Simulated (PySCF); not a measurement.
Here is a job for PySCF.
```python
from pyscf import gto, scf, dft

mol = gto.Mole()
mol.atom = '''
    C     2.399626   -0.212677   -0.394063
    Se    0.817995    0.655886    0.653767
    Se   -0.823793   -0.495054   -0.505473
    C    -2.372235    0.176508    0.331505
    H     3.192354    0.191245    0.034684
    H     2.340000   -0.115220   -1.407422
    H     2.320828   -1.201948   -0.043208
    H    -3.300269   -0.234675   -0.274147
    H    -2.369229    1.308303    0.276099
    H    -2.284706   -0.094200    1.485356
'''
mol.basis = 'sto-3g'
mol.charge = 1
mol.spin = 1
mol.verbose = 4
mol.build()

mf = dft.UKS(mol)
mf.xc = 'pbe'
mf.kernel()
g = mf.nuc_grad_method()
grad = g.kernel()
```

Task: What does this run give for the Mulliken (on the basis functions themselves) charges in atom order, nuclear repulsion energy, total energy, HOMO energy?

Result: 
| Property | Result |
|---|---|
| Mulliken (on the basis functions themselves) charges in atom order | C1 -0.33, Se2 0.33, Se3 0.37, C4 -0.28, H5 0.17, H6 0.16, H7 0.15, H8 0.15, H9 0.14, H10 0.13 |
| nuclear repulsion energy | 540.7190 Eh |
| total energy | -4827.454203 Ha |
| HOMO energy | -9.66 eV |

These values belong to the state on which the SCF converged, which isn't shown to be the lowest.
